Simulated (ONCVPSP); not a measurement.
## Configuration tests for Ag (Z = 47) (ONCV)

silver (Ag), optimised norm-conserving Vanderbilt (ONCV), made with ONCVPSP 4.0.1 (PBEsol, scalar-relativistic). Core [Ar] 3d10, reference 4s2 4p6 4d10 5s0.75 5p0.25. Waves: 4s+5s: rc 1.45 bohr, ncon 4, nbas 7, qcut 8.6 1/bohr, 2 projectors; 4p+5p: rc 1.35 bohr, ncon 4, nbas 8, qcut 9.3 1/bohr, 2 projectors; 4d: rc 1.80 bohr, ncon 5, nbas 9, qcut 10.5 1/bohr, 2 projectors, debl 2.5 Ha; f scattering state at 0.03 Ha: rc 1.45 bohr, ncon 4, nbas 7, qcut 8.7 1/bohr, 2 projectors, debl 1 Ha. Local part: polynomial inside 0.90 bohr (lpopt 5, dvloc0 3 Ha). Core correction: polynomial model core, fcfact 0.5.

Energies are relative to the spin-unpolarised reference configuration 4s2 4p6 4d10 5s0.75 5p0.25; without spin polarisation the order of configurations can differ from experiment. Not all tests gave a result: 1 of 4 tests not solved or not reliable.

| valence configuration | charge | ΔE all-electron (eV) | error AE − PS (meV) |
| --- | --- | --- | --- |
| 4s2 4p6 4d10 5s1 5p0 | 0 | -0.947 | +0.2 |
| 4s2 4p6 4d10 5s0 5p0 | +1 | 6.799 | -1.2 |
| 4s2 4p6 4d9 5s1 5p0 | +1 | 12.218 | +0.7 |

Timing: the ONCVPSP run behind this took 4.5 s on one thread (processor not recorded).
